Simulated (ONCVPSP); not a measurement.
Pseudopotential generation for Cm: ONCV, PBE, scalar-relativistic.

```json
{
  "Element": "curium",
  "Generator": "ONCVPSP 4.0.1",
  "Type": "optimised norm-conserving Vanderbilt (ONCV)",
  "Functional": "PBE",
  "Relativity": "scalar-relativistic",
  "Frozen core": "[Xe] 4f14 5d10",
  "Valence charge": "18",
  "Reference configuration": "5f7 6s2 6p6 6d1.5 7s1.5",
  "Partial waves": "6s+7s: rc 3.22 bohr, ncon 3, nbas 8, qcut 5.3 1/bohr, 2 projectors; 6p: rc 1.90 bohr, ncon 4, nbas 9, qcut 4.5 1/bohr, 3 projectors, debl 0.6 Ha; 6d: rc 3.60 bohr, ncon 4, nbas 9, qcut 4.4 1/bohr, 1 projector; 5f: rc 1.05 bohr, ncon 3, nbas 8, qcut 10.3 1/bohr, local",
  "Local potential": "the f channel",
  "Core correction": "none"
}
```

In the p channel the program set the typed energies aside and used -0.940, 0.250, 0.850 Ha.

Poles of the logarithmic derivatives, all-electron (AE) and pseudo (PS). Narrow ghost or core levels that the grid stepped over were put in at their known energies. s: poles at -2.0, 0.7, 3.8 (AE) and -2.0, 0.7, 2.4, 4.8 (PS) Ha. p: poles at 0.4 (AE) and 0.4 (PS) Ha. d: poles at 0.1, 1.9, 4.8 (AE) and -1.1, 0.1, 1.9, 4.7 (PS) Ha. f: poles at 4.5 (AE) and 4.9 (PS) Ha. Test radii: s 3.28, p 1.92, d 3.65, f 1.06 bohr.

- Cutoffs needed: 136 Ha and 329 Ha (the cutoffs (Ha) at which the residual kinetic energy of the hardest occupied pseudo-wave falls to 1 and 0.1 mHa per electron)
- Ghost test: ghosts flagged at negative energy: s at -290.2 eV, d at -30.0 eV; GHOST(+) flagged for p at 50.2 eV; a true bound ghost makes a file unfit for plane-wave use
- Largest excitation error: -10 meV (all-electron minus pseudo) for 5f7 6s2 6p6 6d1 7s0, out of 4 test configurations

Cost: the ONCVPSP run behind this took 5.4 s (wall time) on one thread (processor not recorded).
